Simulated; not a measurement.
Results of a calculation; reference values are marked as such.
Pu+, configuration [Hg] 5f6 6p5 7s1 6d1 (not the ground configuration).

Code: a radial shooting solver on a logarithmic mesh with Libxc functionals. Model: scalar-relativistic Kohn-Sham, B86b exchange with PBE correlation, spin-polarised, spherical densities, finite nucleus; open shells are filled with parallel spins first (spin-orbit coupling, left out, can overturn this in heavy ions); Fermi nuclear charge, rms radius 5.8948 fm.

Energy parts (eV):
part                       energy
total                  -804102.02
kinetic                 952927.50
electron-nucleus      -2041488.20
Hartree                 297858.11
exchange-correlation    -13399.44

Orbitals (lengths in bohr, moments of r in powers of bohr; r(90%) holds 90 % of the orbital's charge):
orbital  occ.  eigenvalue (eV)  r(90%)      <r^2>      <r>
1s up       1        -122191.8  0.0245  0.0002464  0.01322
1s down     1        -122191.7  0.0245  0.0002464  0.01322
2s up       1        -23043.98  0.0868   0.003669  0.05549
2s down     1        -23043.93  0.0868   0.003669  0.05549
2p up       3        -19014.43  0.0851   0.003316  0.05199
2p down     3        -19014.38  0.0851   0.003316  0.05199
3s up       1        -5864.211   0.210    0.02350   0.1432
3s down     1        -5863.596   0.210    0.02349   0.1432
3p up       3        -4750.806   0.221    0.02539   0.1479
3p down     3        -4750.160   0.221    0.02539   0.1479
3d up       5        -3812.963   0.208    0.02119   0.1347
3d down     5        -3812.451   0.208    0.02118   0.1347
4s up       1        -1517.922   0.442     0.1079   0.3093
4s down     1        -1517.491   0.442     0.1080   0.3094
4p up       3        -1154.272   0.482     0.1266   0.3340
4p down     3        -1153.909   0.482     0.1266   0.3340
4d up       5        -798.1412   0.511     0.1378   0.3462
4d down     5        -797.7400   0.511     0.1378   0.3461
4f up       7        -424.8137   0.526     0.1354   0.3405
4f down     7        -424.1960   0.526     0.1353   0.3404
5s up       1        -345.6436   0.903     0.4582   0.6404
5s down     1        -343.6054   0.901     0.4559   0.6388
5p up       3        -232.3315    1.03     0.5851   0.7222
5p down     3        -229.6625    1.02     0.5811   0.7197
5d up       5        -115.6313    1.23     0.8110   0.8452
5d down     5        -112.2615    1.22     0.8032   0.8409
6s up       1         -58.7355    2.00      2.220    1.410
6s down     1         -54.4549    2.01      2.241    1.416
6p up       3         -31.7447    2.52      3.431    1.746
6p down     2         -27.9048    2.57      3.535    1.771
5f up       6         -11.6337    2.20      2.280    1.356
7s up       1         -10.1815    5.14      14.33    3.579
6d up       1          -8.6651    4.31      9.244    2.821
5f down     0          -7.6415    2.30      2.453    1.392
6d down     0          -6.0002    4.64      10.62    3.009
7p up       0          -5.7561    6.97      26.03    4.817

The highest occupied level is 6d up at -8.665 eV. The density falls to 0.001 e/bohr^3 at r = 4.67 bohr. Summed over all electrons, <r^2> = 76.24 bohr^2, which gives a Langevin (diamagnetic) susceptibility term of -60.4 x 10^-6 cm^3/mol. Spin moment in Bohr magnetons: 9. The electron density at the nucleus is 8.028e+06 e/bohr^3 (large components only). The spin density at the nucleus is 183.8 e/bohr^3 (1s -0.9, 2s -1.4, 3s -14.2, 4s 15.4, 5s -61.1, 6s 18.4, 7s 227.6).

Run time: the calculation behind this took 0.37 s on one thread (processor not recorded).
